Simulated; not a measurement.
Values are calculated unless marked as measured or tabulated.
Species: Ac IV. Configuration: [Hg] 6p5 6d1 (not the ground configuration).

Level of theory: scalar-relativistic Kohn-Sham, PBE, spin-polarised, spherical densities, point nucleus; open shells are filled with parallel spins first (spin-orbit coupling, left out, can overturn this in heavy ions) (a radial shooting solver on a logarithmic mesh with Libxc functionals).

Energy parts (Ry):
| part | energy |
|---|---|
| total | -51403.7477 |
| kinetic | 59731.2258 |
| electron-nucleus | -129359.4321 |
| Hartree | 19112.6055 |
| exchange-correlation | -888.1469 |

Orbitals (lengths in bohr, moments of r in powers of bohr; r(max) is where P^2 peaks; r(90%) holds 90 % of the orbital's charge):
| orbital | occ. | eigenvalue (Ry) | <1/r> | r(max) | r(90%) |
|---|---|---|---|---|---|
| 1s up | 1 | -7875.371 | 116.0 | 0.008602 | 0.0264 |
| 1s down | 1 | -7875.369 | 116.0 | 0.008602 | 0.0264 |
| 2s up | 1 | -1455.334 | 27.31 | 0.05075 | 0.0938 |
| 2s down | 1 | -1455.331 | 27.31 | 0.05075 | 0.0938 |
| 2p up | 3 | -1221.767 | 23.16 | 0.04303 | 0.0909 |
| 2p down | 3 | -1221.764 | 23.16 | 0.04303 | 0.0909 |
| 3s up | 1 | -364.2908 | 10.09 | 0.1434 | 0.228 |
| 3s down | 1 | -364.2886 | 10.09 | 0.1434 | 0.228 |
| 3p up | 3 | -298.9138 | 8.908 | 0.1455 | 0.238 |
| 3p down | 3 | -298.9113 | 8.908 | 0.1455 | 0.238 |
| 3d up | 5 | -239.4589 | 8.296 | 0.1188 | 0.223 |
| 3d down | 5 | -239.4561 | 8.296 | 0.1188 | 0.223 |
| 4s up | 1 | -91.89685 | 4.385 | 0.3202 | 0.483 |
| 4s down | 1 | -91.89291 | 4.385 | 0.3202 | 0.483 |
| 4p up | 3 | -70.52410 | 3.884 | 0.3409 | 0.524 |
| 4p down | 3 | -70.52011 | 3.884 | 0.3409 | 0.524 |
| 4d up | 5 | -48.08212 | 3.507 | 0.3445 | 0.559 |
| 4d down | 5 | -48.07758 | 3.507 | 0.3445 | 0.559 |
| 4f up | 7 | -23.93883 | 3.154 | 0.3020 | 0.590 |
| 4f down | 7 | -23.93392 | 3.154 | 0.3020 | 0.590 |
| 5s up | 1 | -21.14082 | 1.944 | 0.6737 | 1.01 |
| 5s down | 1 | -21.12901 | 1.944 | 0.6737 | 1.01 |
| 5p up | 3 | -14.69464 | 1.680 | 0.7484 | 1.15 |
| 5p down | 3 | -14.68354 | 1.680 | 0.7485 | 1.15 |
| 5d up | 5 | -7.70457 | 1.373 | 0.8563 | 1.40 |
| 5d down | 5 | -7.68910 | 1.375 | 0.8563 | 1.40 |
| 6s up | 1 | -4.75756 | 0.8271 | 1.458 | 2.24 |
| 6s down | 1 | -4.68348 | 0.8337 | 1.451 | 2.23 |
| 6p up | 3 | -3.20344 | 0.6740 | 1.730 | 2.71 |
| 6p down | 2 | -3.10604 | 0.6781 | 1.719 | 2.71 |
| 5f up | 0 | -1.71934 | 0.7968 | 1.231 | 2.64 |
| 6d up | 1 | -1.66564 | 0.4768 | 2.332 | 3.86 |
| 5f down | 0 | -1.65523 | 0.8109 | 1.214 | 2.60 |
| 7s up | 0 | -1.58841 | 0.3745 | 3.210 | 4.80 |
| 6d down | 0 | -1.56769 | 0.4716 | 2.344 | 3.90 |
| 7s down | 0 | -1.51538 | 0.3718 | 3.227 | 4.80 |
| 7p up | 0 | -1.18458 | 0.3060 | 3.944 | 5.81 |

The highest occupied level is 6d up at -22.662 eV. The configuration is held as typed, so some empty levels lie below it. Summed over all electrons, <r^2> = 55.28 bohr^2, which gives a Langevin (diamagnetic) susceptibility term of -43.8 x 10^-6 cm^3/mol. The density falls to 0.001 e/bohr^3 at r = 3.95 bohr. Spin moment in Bohr magnetons: 2.

The calculation behind this took 0.29 s (wall time) on one thread (processor not recorded).
